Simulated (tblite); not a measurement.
Species: C5H7O2S (doublet state).
Numbering: `[CH2:1][C:2](=[S:3])[CH2:4][C:5](=[O:6])[O:7][CH3:8]` (hydrogens: H9, H10 on C1; H11, H12 on C4; H13, H14, H15 on C8)

The geometry is computed with GFN2-xTB (gas phase). This method treats the open shell by occupation alone, without spin polarisation.

(1) List the bond lengths, angles and torsions at this level.

Results:

(1) 
| bond | length (Å) | order |
| --- | --- | --- |
| C1–C2 | 1.342 | single |
| C2=S3 | 1.720 | double |
| C2–C4 | 1.509 | single |
| C4–C5 | 1.520 | single |
| C5=O6 | 1.201 | double |
| C5–O7 | 1.332 | single |
| O7–C8 | 1.423 | single |
| C1–H9 | 1.077 | single |
| C1–H10 | 1.076 | single |
| C4–H11, C4–H12 | 1.090 | single |
| C8–H13, C8–H14, C8–H15 | 1.090 | single |

Bonds in one row agree within 0.01 Å and their mean is given. Orders are formal, as drawn. A selection of angles:
| angle | degrees |
| --- | --- |
| C1–C2–S3 | 121.4 |
| C1–C2–C4 | 121.8 |
| S3–C2–C4 | 116.7 |
| C2–C4–C5 | 108.5 |
| C4–C5–O6 | 124.6 |
| C4–C5–O7 | 110.7 |
| O6–C5–O7 | 124.6 |
| C5–O7–C8 | 117.1 |

Dihedral angles: C1–C2–C4–C5 -63° (synclinal); C2–C4–C5–O6 72° (synclinal); C4–C5–O7–C8 178° (antiperiplanar). The mirror-image conformer, all signs reversed, is as good.

The 3 C–C bonds span 1.342 Å (C1–C2, drawn single in one of several resonance forms) to 1.520 Å (C4–C5, drawn single), a spread of 0.178 Å. C1 (carbon bonded to C and 2 H) is planar (angles 121.3°, 120.9° and 117.8°, sum 360.0°, 0.01 Å off the plane of its three neighbours). C5 (carbon bonded to C and 2 O) is planar (angles 124.6°, 124.6° and 110.7°, sum 360.0°, 0.01 Å off the plane of its three neighbours). C2 (carbon bonded to 2 C and S) is planar (angles 121.8°, 121.4° and 116.7°, sum 360.0°, 0.01 Å off the plane of its three neighbours). The C–O distances run from 1.201 Å (C5=O6, drawn double) to 1.423 Å (O7–C8, drawn single), a spread of 0.222 Å. Of the pairs four or more bonds apart, O6···H13 is among the closest relative to their van der Waals radii: 2.39 Å, 88 % of the sum of Bondi's values.

Point group: C1 (no symmetry element, even within 0.4 Å). GFN2-xTB frequencies show an imaginary mode (22i cm⁻¹), so the point is no minimum at that level. Torsions: H–C1–C2–S3 -178° and 1°, C1–C2–C4–C5 -63°, C2–C4–C5–O6 72°, C4–C5–O7–C8 178°.

Wall times with 15 atoms in the input: GFN2-xTB harmonic vibrations run, 0.59 s; GFN2-xTB geometry optimisation, 0.9 s. They ran on one thread of AMD EPYC 7B13. This isn't a like-for-like benchmark. The hosts were shared with other jobs, which can slow a run.
